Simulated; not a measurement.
A set of 12 reactions (group exchange), with CCSD(T)/CBS values in kJ/mol:

| reaction | ΔE |
| --- | --- |
| `BC(=C)C[SiH3]` + `[SiH3][SiH]1[CH2][AlH]1` → `[SiH3][SiH2][SiH]1[CH2][AlH]1` + `BC(=C)C` | -12.7 |
| `C/C(O)=C\[SeH]` + `FC(F)F` → `FC(F)(F)[SeH]` + `C=C(C)O` | 17.4 |
| `BC(C)C` + `[NH2][MgH]` → `C[CH](C)[Mg][NH2]` + BH₃ | 40.6 |
| `N[SiH2][SiH](F)S` + `CSS` → `N[SiH2]SS` + `C[SiH](F)S` | -129.6 |
| `[SH][Zr]([Cl])([Cl])[Cl]` + `CC(O)(F)S` → `[OH][Zr]([Cl])([Cl])[Cl]` + `CC(F)(S)S` | -30.4 |
| `[SiH3][SiH2][GaH2]` + `CCN` → `C[CH](N)[GaH2]` + `[SiH3][SiH3]` | 52.0 |
| `CBS[SiH2]C` + `C/C(Cl)=C/F` → `CBS[SiH3]` + `C/C(F)=C(/C)Cl` | 23.3 |
| `[CH3][AlH][S][SiH3]` + `O=C=N[SiH2]F` → `C[SiH](F)N=C=O` + `[AlH2][S][SiH3]` | -9.8 |
| `[OH][Ga]([OH])[O][SiH3]` + `CB(N)[SiH3]` → `NB([SiH3])C[SiH3]` + `[OH][Ga]([OH])[OH]` | 92.2 |
| `OCB(O)O` + `NBN` → `NB(N)CO` + `OBO` | 16.3 |
| `CCCC(C)=O` + `C=CC` → `C=C(C)CCC` + `CC=O` | 14.5 |
| `[CH3][AlH][C]1(O)BC1` + `FCF` → `[CH3][AlH][CH2]F` + `OC1(F)BC1` | 53.4 |

Gas-phase electronic energies from the program, PBE0-D4/def2-TZVP geometries. CCSD(T)/CBS adds triple-zeta CCSD(T) − MP2 to the extrapolated MP2 energy (def2 sets, frozen cores). This one scheme is used for every species. Double bonds are as drawn, so ΔE can hold a change between cis and trans. Functionals use def2-TZVPP. B3LYP here is the variant with VWN-RPA as its local correlation; programs differ in this. def2 core potentials past Kr. For Ga, Mg, Se, Zr outer-core shells are correlated without core-valence functions, which leaves a few kJ/mol of doubt a bond. Scalar relativity is left out up to krypton. One conformer a species, not always the lowest. Close contacts that the SMILES don't draw, and that count in the energies: Ga···N 2.54 Å in `C[CH](N)[GaH2]`.

Problem. Give the mean, mean absolute and largest difference (level minus CCSD(T)/CBS, kJ/mol) for: PBE-D4, r2SCAN-D4, PBE0-D4, B3LYP-D4, ωB97X-V, ωB97M-V, r2SCAN, B3LYP, SCS-MP2/def2-TZVPP, CCSD(T)/def2-TZVPP, HF/def2-QZVPP, MP2/def2-QZVPP, MP2/CBS(def2), CCSD/CBS(def2). (Best estimate.)

Solution. Computed: 
```tsv
level	mean	mean absolute	largest
PBE-D4	1.0	6.6	18.6
r2SCAN-D4	1.6	4.3	13.5
PBE0-D4	2.3	5.6	13.1
B3LYP-D4	0.9	3.5	-9.9
ωB97X-V	0.5	4.4	13.3
ωB97M-V	0.4	3.4	12.1
r2SCAN	1.5	4.3	13.4
B3LYP	0.5	5.5	-17.5
SCS-MP2/def2-TZVPP	1.0	2.7	7.2
CCSD(T)/def2-TZVPP	1.4	1.8	5.0
HF/def2-QZVPP	3.3	10.7	-31.1
MP2/def2-QZVPP	0.5	3.7	9.1
MP2/CBS(def2)	-0.2	3.8	-8.2
CCSD/CBS(def2)	-0.2	2.0	-8.1
```

The largest T1 diagnostic in the set is 0.016, for `[SH][Zr]([Cl])([Cl])[Cl]` (customary mark 0.02).

CCSD(T)/CBS is a level of theory with its own doubt, and the functionals carry their triple-zeta basis error, so these figures describe this set and don't rank the functionals.

Wall-clock times of runs on species here (4 to 18 atoms): PBE-D4/def2-TZVPP single point (48 runs), 0.5 to 5.5 s each on 2 to 4 threads, plus one NVIDIA H100 GPU for 2 of the runs; B97M-V/def2-TZVPP single point (34 runs), 1.1 to 17 s each on 2 to 4 threads, plus one NVIDIA H100 GPU for one of the runs; CCSD(T)/def2-QZVPP single point (7 runs), 4.6 to 55 s each on 2 to 4 threads, plus one NVIDIA H100 GPU for 3 of the runs; PBE0-D4/def2-TZVP vibrational analysis (33 runs), 3.5 s to 5.3 min each on 2 to 4 threads, plus one NVIDIA H100 GPU for one of the runs. They ran on various AMD EPYC, Arm Neoverse and Intel Xeon processors (where recorded). Some hosts and some GPUs were shared with other jobs. The program was a development build.
